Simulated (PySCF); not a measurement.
Isomers C4H6N2O:

A. SMILES COc1cnc[nH]1
B. `C(N/C=C/C=N/[H])=O`
C. `InChI=1S/C4H6N2O/c1-2-4-5-3-6-7-4/h3H,2H2,1H3`
D. `C(C)c1nnco1`

Spectrum 1. ¹H NMR (500 MHz, computed): δ 8.17 (s, 1H), 3.05 (q, 2H), 1.36 (t, 3H). ¹³C{¹H} NMR (computed): δ 175.0 (C), 158.4 (CH), 23.9 (CH2), 17.1 (CH3).

Spectrum 2. ¹H NMR (500 MHz, computed): δ 10.99 (br s, 1H), 8.51 (d, 1H), 8.19 (d, 1H), 7.69 (m, 1H), 6.48 (br, 1H), 5.99 (m, 1H). ¹³C{¹H} NMR (computed): δ 170.4 (CH), 158.6 (CH), 139.9 (CH), 122.1 (CH).

Spectrum 3. ¹H NMR (500 MHz, computed): δ 7.83 (br s, 1H), 6.97 (m, 1H), 6.36 (m, 1H), 3.96 (s, 3H). ¹³C{¹H} NMR (computed): δ 154.5 (C), 128.5 (CH), 106.7 (CH), 58.1 (CH3).

Spectrum 4. ¹H NMR (500 MHz, computed): δ 8.34 (s, 1H), 3.11 (q, 2H), 1.40 (t, 3H). ¹³C{¹H} NMR (computed): δ 188.7 (C), 163.0 (CH), 25.1 (CH2), 16.9 (CH3).

Computational details: NMR shieldings at PBE0/pcSseg-1/GIAO, structure optimised with GFN2-xTB, in PySCF 2.14.0 with density-fitted response routines (non-relativistic, isolated molecule, rapidly exchanging positions averaged, one conformer).

δ = σ(ref) − σ, references computed at the same level: ¹H and ¹³C against TMS. Where no couplings were computed, multiplicities follow the n + 1 count of equivalent neighbours, and m marks all less simple cases (inequivalent or close neighbours, rings, F or P nearby). Acid and N–H amide carbonyl carbons lie up to 10 ppm further downfield in solution (hydrogen bonding). Shifts are as computed. Against solution values, carbons near 30 ppm lie about +3 ppm off and those near 130 ppm about +5 ppm. Of 1211 compounds with measured shifts, 218 miss one by over three times the rms of a fit or turn the order of signals round; such compounds aren't used in these exercises. OH and NH positions are gas-phase values without hydrogen bonding to other molecules.

Problem. Match each spectrum to its structure.

Solution. 1–D, 2–B, 3–A, 4–C.

- Spectrum 1 (D): 4 ¹³C signals; δC 23.9 is an sp3 CH2 on an aromatic ring; δC 17.1 is a methyl carbon.
- Spectrum 2 (B): 4 ¹³C signals; δC 158.6 is an amide carbonyl carbon; δC 139.9 is an alkene carbon bearing nitrogen.
- Spectrum 3 (A): 4 ¹³C signals; δC 154.5 is an aromatic carbon bearing oxygen; δC 106.7 is an aromatic CH next to a ring nitrogen.
- Spectrum 4 (C): 4 ¹³C signals; δC 25.1 is an sp3 CH2 on an aromatic ring; δC 16.9 is a methyl carbon.

Timing: 4 timed runs behind this (PBE0/pcSseg-1 NMR shielding; inputs of 13 atoms) took 16 to 53 s of wall time each, on one thread of Arm Neoverse N1 or Intel Xeon at 2.5 GHz (where recorded). Some hosts were shared with other jobs, which can slow a run.
